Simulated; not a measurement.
No, 102 electrons, occupied as [Rn] 5f14 7s2. Calculated with a radial shooting solver on a logarithmic mesh with Libxc functionals: scalar-relativistic Kohn-Sham, PBEsol, spin-polarised, spherical densities, point nucleus.

Local quantities along the radius. ELF = 1/(1 + alpha^2) is the electron localisation function; alpha = (tau - tau_W)/tau_unif compares the Pauli kinetic energy density with that of the uniform gas (summed over spins); -r V(r) is the screened charge that the Kohn-Sham potential of spin up presents (atomic units); 4 pi r^2 rho is in e/bohr; s = |grad rho|/(2 (3 pi^2)^(1/3) rho^(4/3)) is the reduced gradient. tau is taken from the large components.

r (bohr)	ELF	alpha	-r V(r)	4 pi r^2 rho	s
0.0009338	1.000	0.01805	101.3	36.80	0.9993
0.001296	0.999	0.02270	101.0	52.76	0.8653
0.001785	0.999	0.02986	100.6	72.87	0.7754
0.002458	0.998	0.04200	100.1	96.79	0.7201
0.003386	0.996	0.06446	99.39	121.9	0.6964
0.004662	0.988	0.1107	98.44	143.0	0.7026
0.006472	0.953	0.2211	97.16	153.2	0.7358
0.008913	0.807	0.4896	95.52	148.0	0.7695
0.01227	0.478	1.045	93.40	134.9	0.7141
0.0169	0.336	1.406	90.68	135.1	0.4730
0.02328	0.531	0.9406	87.28	165.6	0.2883
0.03206	0.740	0.5930	83.05	202.9	0.3351
0.0445	0.648	0.7377	77.72	195.5	0.4625
0.06129	0.358	1.340	71.50	164.6	0.3816
0.0844	0.539	0.9247	64.34	187.2	0.1967
0.1162	0.688	0.6741	56.30	195.9	0.3492
0.1601	0.352	1.355	47.59	138.6	0.3824
0.2222	0.572	0.8655	38.46	147.8	0.1653
0.306	0.674	0.6958	29.88	127.4	0.4153
0.4214	0.295	1.545	22.18	62.40	0.4558
0.5803	0.598	0.8203	15.50	55.64	0.2505
0.7991	0.555	0.8961	9.876	40.79	0.4350
1.109	0.464	1.074	5.796	22.10	0.5059
1.528	0.495	1.010	3.359	10.88	0.6935
2.104	0.282	1.595	1.952	3.791	1.076
2.897	0.149	2.394	1.187	1.266	1.164
3.99	0.532	0.9379	0.8562	0.5904	1.270
5.539	0.920	0.2947	0.5550	0.1902	2.448
7.628	0.958	0.2088	0.3597	0.02825	5.886
10.5	0.884	0.3616	0.1860	0.001504	19.64

On this mesh the ELF has minima near r = 0.017, 0.061, 0.16, 0.42, 1.1, 2.9 bohr, which separate the shells, and maxima near 0.032 (0.74), 0.12 (0.69), 0.26 (0.70), 0.68 (0.63), 1.3 (0.50), 7.6 (0.96).

Run time: the run behind this took 0.41 s of wall time on one thread (processor not recorded).
